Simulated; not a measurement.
Reactions of `COBC=O`.

Computed with an electronic-structure code on PBE0-D4/def2-TZVP structures; ΔE is electronic, products minus reactants. CCSD(T)/CBS adds triple-zeta CCSD(T) − MP2 to the extrapolated MP2 energy (def2 sets, frozen cores). This one scheme is used for every species. DFT in def2-TZVPP. Elements past krypton have def2 core potentials. For Br, Ge, In, Te outer-core shells are correlated without core-valence functions, which leaves a few kJ/mol of doubt a bond. Scalar relativity is left out up to krypton. Each species was taken in one conformer, which may not be the lowest.

| reaction | CCSD(T)/CBS(def2) (kJ/mol) |
| --- | --- |
| `COBC=O` → `BOC(C)=O` | -82 |
| `COBC=O` + H₂ → `BC=O` + CH₃OH | ? |
| `COBC=O` → `B1COCO1` | -43 |
| `COBC=O` → `CB(O)C=O` | -112 |
| `COBC=O` + `CN[SiH2]CN` → `COBCN` + `CN[SiH2]C=O` | ? |
| `COBC=O` + H₂Te → `O=CB[TeH]` + CH₃OH | ? |
| `COBC=O` + `[CH3][InH2]` → `BC=O` + `C[O][InH][CH3]` | 108 |
| `COBC=O` + HBr → `COBBr` + `C=O` | -86 |
| `COBC=O` + `C#CC[SiH3]` → `O=CB[SiH3]` + `C#CCOC` | 249 |
| `COBC=O` + `[CH3][GeH]([NH2])[Cl]` → `COBCl` + `[CH3][GeH]([NH2])[CH]=O` | 21 |

Task: Fill in the missing values. (An estimate is asked.)

Result: The calculation gave: `COBC=O` + H₂ → `BC=O` + CH₃OH: +137.7 kJ/mol; `COBC=O` + `CN[SiH2]CN` → `COBCN` + `CN[SiH2]C=O`: +2.9 kJ/mol; `COBC=O` + H₂Te → `O=CB[TeH]` + CH₃OH: +69.9 kJ/mol.

Largest T1 diagnostic: 0.021, for `BC=O`.

Wall-clock times of runs on species here (2 to 15 atoms): PBE0-D4/def2-TZVPP single point (23 runs), 0.05 to 8.6 s each; PBE0-D4/def2-TZVP vibrational analysis (19 runs), 0.15 s to 3 min each. They ran on 2 to 4 threads of various AMD EPYC, Arm Neoverse and Intel Xeon processors (where recorded). Some hosts were shared, and the program was a development build.
